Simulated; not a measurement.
Species: MoH (charge 0, quartet). The spin state was set by rule; other spins were not relaxed. The ground state of MoH is a sextet, so the values below are for an excited state of the neutral molecule. 
Structure (B3LYP-D3(BJ)/def2-TZVP minimum search):
```
Mo
H 1 1.7037
```
Charge 0, spin multiplicity 4.

Wanted: vertical electron affinity (to the quintet state of charge -1; a negative value means that the extra electron is unbound and the number depends on the basis; each state is the SCF solution reached for its spin; the UHF <S^2> is 6.86 for the quintet (pure: 6.00) and 4.78 for the quartet (pure: 3.75); for the quintet T1 is 0.091; for the quartet T1 is 0.135), in eV. Cores are frozen in the correlated levels unless marked. Open shells are spin-unrestricted. Spin-orbit coupling is left out. Frozen are the shells of the preceding noble gas and the d and f shells that filled before the atom's block. Past Kr the def2 sets carry scalar-relativistic core potentials. Anions need diffuse functions: def2-D sets add few. 

```tsv
level	program	vertical electron affinity (eV)
r2SCAN/def2-TZVPD	unnamed code	1.43
PBE0/def2-TZVPD	unnamed code	(withheld)
wB97X-V/def2-TZVPD	unnamed code	1.27
CCSD/def2-QZVPPD	unnamed code	1.33
```

Question: Complete the blanks.

Answer: 
- PBE0/def2-TZVPD, vertical electron affinity (eV): 1.42
